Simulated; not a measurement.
Consider the substitution at a C–N bond: `C[NH][Al]([NH2])[OH]` + `C=C(O)Cl` → `C=C(Cl)OC` + `[NH2][Al]([NH2])[OH]`.

Calculated with an electronic-structure code (gas phase, PBE0-D4/def2-TZVP geometries, no zero-point term in ΔE). CCSD(T)/CBS adds triple-zeta CCSD(T) − MP2 to the extrapolated MP2 energy (def2 sets, frozen cores). This one scheme is used for every species. Functionals use def2-TZVPP. B3LYP here is the variant with VWN-RPA as its local correlation; programs differ in this. Each species was taken in one conformer, which may not be the lowest.

```tsv
level	ΔE (kJ/mol)
r2SCAN-D4	-3.6
PBE0-D4	0.6
B3LYP-D4	-4.8
B2PLYP	-3.9
SCS-MP2/def2-TZVPP	-2.9
HF/def2-QZVPP	-4.9
MP2/def2-QZVPP	-2.4
HF/CBS(def2)	-4.9
```

**Question.** What does CCSD(T)/CBS give? (Estimate.)

**Answer.** The program gave: -3.4 kJ/mol. The listed levels differ from it by -0.2, 4.0, -1.4, -0.5, 0.5, -1.5, 1.0, -1.5 kJ/mol.

Largest T1 diagnostic among the species: 0.011.

CCSD(T)/CBS has its own doubt, a few kJ/mol and more with outer-core shells, so smaller differences from it don't rank the levels.

Wall times of runs on species here (7 to 12 atoms): PBE0-D4/def2-TZVPP single point (4 runs), 1.4 to 4 s each on 2 to 4 threads; PBE0-D4/def2-TZVP vibrational analysis (2 runs), 44 s to 2.7 min each on 2 threads. They ran on various Arm Neoverse and Intel Xeon processors (where recorded). Some hosts were shared, and the program was a development build.
